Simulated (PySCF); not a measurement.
C₂H₈BClSi. Atoms are numbered in the order given.

```xyz
13

Si     0.8267    -0.3330    -0.4879
Cl     1.4463     1.5395     0.2062
B     -1.0850    -0.7310     0.0656
C     -1.9666     0.4048     0.6688
C     -1.6338    -2.1807    -0.1523
H      1.8003    -1.3430     0.0346
H      0.9665    -0.3191    -1.9794
H     -1.4087     1.1629     1.2384
H     -2.3571     0.9397    -0.2233
H     -2.8450     0.0578     1.2349
H     -2.7261    -2.2241    -0.2894
H     -1.4274    -2.6923     0.8111
H     -1.1354    -2.7805    -0.9287
```
Charge 0, spin multiplicity 1.

Geometry: PBE0-D3(BJ)/def2-SVP. The structure was generated by enumeration, and PubChem lists no compound with its InChIKey, so it may never have been made. Other conformers were not sampled.

These are PBE/def2-TZVP in PySCF values and carry that method's errors.

ESP charges are fitted to the potential on shells at 1.4 to 2.0 van der Waals radii. Atomic charges (e):

| atom | ESP fit | Mulliken | meta-Löwdin |
|---|---|---|---|
| Si1 | [?] | 0.15 | 0.47 |
| Cl2 | [?] | -0.25 | -0.31 |
| B3 | 0.68 | 0.09 | 0.05 |
| C4 | [?] | -0.39 | -0.45 |
| C5 | [?] | -0.39 | -0.45 |
| H6 | 0.00 | -0.02 | -0.07 |
| H7 | 0.00 | -0.02 | -0.07 |
| H8 | 0.15 | 0.15 | 0.14 |
| H9 | 0.17 | 0.15 | 0.16 |
| H10 | 0.17 | 0.13 | 0.12 |
| H11 | 0.19 | 0.13 | 0.13 |
| H12 | 0.20 | 0.15 | 0.16 |
| H13 | 0.20 | 0.13 | 0.13 |

Task: Complete the blanks. (The exact figures need the calculation; the answer reports its results.)

Result: 
- Si1, ESP fit: -0.10
- Cl2, ESP fit: -0.14
- C4, ESP fit: -0.70
- C5, ESP fit: -0.82

Task: Give the Mayer and Wiberg (Löwdin basis) orders of the bonds. (The exact figures need the calculation; the answer reports its results.)

Result: 
```csv
bond,Mayer,Wiberg
Si1–Cl2,1.11,1.77
Si1–B3,0.94,1.08
B3–C4,1.08,1.39
B3–C5,1.05,1.37
Si1–H6,0.92,0.91
Si1–H7,0.91,0.91
C4–H8,0.94,0.86
C4–H9,0.90,0.81
C4–H10,0.94,0.86
C5–H11,0.94,0.85
C5–H12,0.90,0.81
C5–H13,0.95,0.86
```
